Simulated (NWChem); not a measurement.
# CHF2NOSi; SMILES F[Si]1(F)N=CO1

```xyz
7

F     -0.0269     1.2739     1.2773
Si    -0.0674     0.3247     0.0000
F     -0.0269     1.2739    -1.2773
N     -1.0998    -1.0880     0.0000
C      0.0255    -1.7069     0.0000
O      1.1392    -0.9024     0.0000
H      0.2021    -2.7923     0.0000
```
Atoms are numbered in this order, from 1.

All runs: NWChem. Coordinates come from a PBE0/def2-SVP optimisation. Vzz is the largest principal value of the second derivative of the potential at the nucleus (NWChem prints the opposite sign); η is the asymmetry. Non-relativistic.

Problem. Predict the results for Hartree-Fock/def2-SVP. Quantities: Vzz N4 (a.u.); η N4; Vzz O6 (a.u.); η O6.

Solution. Vzz N4 (a.u.): -0.690
η N4: 0.40
Vzz O6 (a.u.): 1.368
η O6: 0.57
